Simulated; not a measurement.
Consider the formal exchange of groups at the Al–N bond: `[NH2][AlH][CH2]Cl` + `C[SiH3]` → `[SiH3][CH2][AlH][CH2]Cl` + NH₃.

Calculated with an electronic-structure code (gas phase, PBE0-D4/def2-TZVP geometries, no zero-point term in ΔE). CBS: MP2 limit from def2 TZ/QZ plus the TZ coupled-cluster correction, frozen cores. This one scheme is used for every species. DFT in def2-TZVPP. B3LYP here is the variant with VWN-RPA as its local correlation; programs differ in this. Each species was taken in one conformer, which may not be the lowest. Close contacts that the SMILES don't draw, and that count in the energies: Cl···Al 2.70 Å in `[NH2][AlH][CH2]Cl`; Cl···Al 2.48 Å in `[SiH3][CH2][AlH][CH2]Cl`.

```json
{"level": "PBE-D4", "ΔE (kcal/mol)": "16.5", "difference from CCSD(T)/CBS": "-1.2"}
{"level": "r2SCAN-D4", "ΔE (kcal/mol)": "17.7", "difference from CCSD(T)/CBS": "0.0"}
{"level": "PBE0-D4", "ΔE (kcal/mol)": "16.6", "difference from CCSD(T)/CBS": "-1.1"}
{"level": "B3LYP-D4", "ΔE (kcal/mol)": "19.0", "difference from CCSD(T)/CBS": "1.3"}
{"level": "ωB97X-V", "ΔE (kcal/mol)": "18.3", "difference from CCSD(T)/CBS": "0.6"}
{"level": "ωB97M-V", "ΔE (kcal/mol)": "17.8", "difference from CCSD(T)/CBS": "0.1"}
{"level": "B2PLYP", "ΔE (kcal/mol)": "19.9", "difference from CCSD(T)/CBS": "2.2"}
{"level": "PBE", "ΔE (kcal/mol)": "17.6", "difference from CCSD(T)/CBS": "-0.1"}
{"level": "r2SCAN", "ΔE (kcal/mol)": "18.1", "difference from CCSD(T)/CBS": "0.4"}
{"level": "PBE0", "ΔE (kcal/mol)": "17.7", "difference from CCSD(T)/CBS": "0.0"}
{"level": "B3LYP", "ΔE (kcal/mol)": "20.7", "difference from CCSD(T)/CBS": "3.0"}
{"level": "HF/def2-TZVPP", "ΔE (kcal/mol)": "22.1", "difference from CCSD(T)/CBS": "4.4"}
{"level": "MP2/def2-TZVPP", "ΔE (kcal/mol)": "18.0", "difference from CCSD(T)/CBS": "0.3"}
{"level": "SCS-MP2/def2-TZVPP", "ΔE (kcal/mol)": "19.0", "difference from CCSD(T)/CBS": "1.3"}
{"level": "CCSD/def2-TZVPP", "ΔE (kcal/mol)": "18.7", "difference from CCSD(T)/CBS": "1.0"}
{"level": "CCSD(T)/def2-TZVPP", "ΔE (kcal/mol)": "17.9", "difference from CCSD(T)/CBS": "0.2"}
{"level": "HF/def2-QZVPP", "ΔE (kcal/mol)": "22.2", "difference from CCSD(T)/CBS": "4.5"}
{"level": "MP2/def2-QZVPP", "ΔE (kcal/mol)": "17.9", "difference from CCSD(T)/CBS": "0.2"}
{"level": "SCS-MP2/def2-QZVPP", "ΔE (kcal/mol)": "19.0", "difference from CCSD(T)/CBS": "1.3"}
{"level": "HF/CBS(def2)", "ΔE (kcal/mol)": "22.2", "difference from CCSD(T)/CBS": "4.5"}
{"level": "MP2/CBS(def2)", "ΔE (kcal/mol)": "17.8", "difference from CCSD(T)/CBS": "0.1"}
{"level": "CCSD/CBS(def2)", "ΔE (kcal/mol)": "18.5", "difference from CCSD(T)/CBS": "0.8"}
{"level": "CCSD(T)/CBS", "ΔE (kcal/mol)": "17.7", "difference from CCSD(T)/CBS": "0"}
```

Largest T1 diagnostic among the species: 0.011.

The D4 term adds −1.7 kcal/mol with B3LYP and −1.0 kcal/mol with PBE0; it sums over pairs of atoms, weighted by their polarisabilities, and B3LYP, whose exchange is more repulsive, gets the larger term. In def2-TZVPP, CCSD(T) changes the Hartree–Fock value by −4.2 kcal/mol (the triples alone add −0.8 kcal/mol) and MP2 changes it by −4.1 kcal/mol.

CCSD(T)/CBS has its own doubt, a few kJ/mol and more with outer-core shells, so smaller differences from it don't rank the levels.

Wall times of runs on species here (4 to 13 atoms): PBE0-D4/def2-TZVPP single point (4 runs), 0.46 to 3.8 s each on 2 to 4 threads; B3LYP-D4/def2-TZVPP single point (4 runs), 0.83 to 6 s each on 2 to 4 threads; B97M-V/def2-TZVPP single point (3 runs), 1.2 to 13 s each on 2 to 4 threads; CCSD(T)/def2-QZVPP single point, 10 s on 2 threads; MP2/def2-QZVPP single point (2 runs), 11 to 23 s each on 2 to 4 threads; CCSD(T)/def2-TZVPP single point (4 runs), 1.6 to 86 s each on 2 to 4 threads. They ran on various AMD EPYC and Arm Neoverse processors. The hosts were shared with other jobs. The program was a development build.
